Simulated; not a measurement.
All-electron atom: the holmium ion Ho4+ in [Kr] 4d10 4f9 5s2 5p5 6s1 (not the ground configuration).

Calculated with a radial shooting solver on a logarithmic mesh with Libxc functionals: Dirac Kohn-Sham, RPBE, spin-unpolarised, spherical densities, point nucleus; open shells are shared between the two j in proportion to 2j + 1.

Energy parts (eV):
total: -343522.16
kinetic: 378086.70
electron-nucleus: -844842.12
Hartree: 130579.79
exchange-correlation: -7346.53

Orbitals (lengths in bohr, moments of r in powers of bohr; r(max) is where P^2 peaks):
| orbital | occ. | eigenvalue (eV) | <r> | <r^2> | r(max) | small-component weight |
|---|---|---|---|---|---|---|
| 1s1/2 | 2 | -55499.84 | 0.02073 | 0.0005880 | 0.01311 | 6.28e-02 |
| 2s1/2 | 2 | -9329.431 | 0.08752 | 0.009108 | 0.07478 | 1.40e-02 |
| 2p1/2 | 2 | -8880.744 | 0.07291 | 0.006583 | 0.05625 | 1.40e-02 |
| 2p3/2 | 4 | -8023.923 | 0.08007 | 0.007805 | 0.06237 | 1.29e-02 |
| 3s1/2 | 2 | -2132.709 | 0.2294 | 0.06027 | 0.2114 | 4.48e-03 |
| 3p1/2 | 2 | -1936.756 | 0.2191 | 0.05588 | 0.1990 | 4.42e-03 |
| 3p3/2 | 4 | -1757.801 | 0.2326 | 0.06277 | 0.2118 | 4.11e-03 |
| 3d3/2 | 4 | -1422.527 | 0.2054 | 0.04962 | 0.1675 | 3.99e-03 |
| 3d5/2 | 6 | -1383.445 | 0.2096 | 0.05153 | 0.1711 | 3.90e-03 |
| 4s1/2 | 2 | -470.7540 | 0.5176 | 0.3025 | 0.4838 | 1.44e-03 |
| 4p1/2 | 2 | -392.8837 | 0.5270 | 0.3162 | 0.4864 | 1.36e-03 |
| 4p3/2 | 4 | -352.4811 | 0.5574 | 0.3535 | 0.5135 | 1.25e-03 |
| 4d3/2 | 4 | -224.2916 | 0.5856 | 0.3976 | 0.5168 | 1.07e-03 |
| 4d5/2 | 6 | -216.9023 | 0.5961 | 0.4120 | 0.5255 | 1.04e-03 |
| 4f5/2 | 3.85714 | -62.4022 | 0.7315 | 0.6719 | 0.5118 | 6.80e-04 |
| 4f7/2 | 5.14286 | -61.2725 | 0.7402 | 0.6884 | 0.5165 | 6.68e-04 |
| 5s1/2 | 2 | -102.5493 | 1.213 | 1.648 | 1.108 | 3.30e-04 |
| 5p1/2 | 1.66667 | -79.7191 | 1.327 | 1.980 | 1.191 | 2.76e-04 |
| 5p3/2 | 3.33333 | -73.4323 | 1.405 | 2.218 | 1.261 | 2.49e-04 |
| 5d3/2 | 0 | -42.0000 | 1.806 | 3.714 | 1.550 | 1.52e-04 |
| 5d5/2 | 0 | -41.2572 | 1.836 | 3.837 | 1.577 | 1.47e-04 |
| 5f5/2 | 0 | -18.2010 | 3.418 | 13.21 | 3.015 | 4.76e-05 |
| 5f7/2 | 0 | -18.1526 | 3.431 | 13.32 | 3.031 | 4.76e-05 |
| 6s1/2 | 1 | -35.2986 | 2.704 | 8.126 | 2.533 | 8.29e-05 |
| 6p1/2 | 0 | -29.0688 | 3.045 | 10.31 | 2.848 | 6.75e-05 |
| 6p3/2 | 0 | -27.7826 | 3.178 | 11.23 | 2.987 | 6.31e-05 |
| 7s1/2 | 0 | -17.9412 | 4.831 | 25.96 | 4.861 | 3.78e-05 |

The highest occupied level is 6s1/2 at -35.299 eV. The configuration is held as typed, so some empty levels lie below it. Summed over all electrons, <r^2> = 36.02 bohr^2, which gives a Langevin (diamagnetic) susceptibility term of -28.5 x 10^-6 cm^3/mol. The density falls to 0.001 e/bohr^3 at r = 3.79 bohr.

Run on one thread of a shared host, so times are rough (Arm Neoverse N1): 0.26 s of CPU time, 0.26 s wall, 14 iterations on 2554 mesh points.
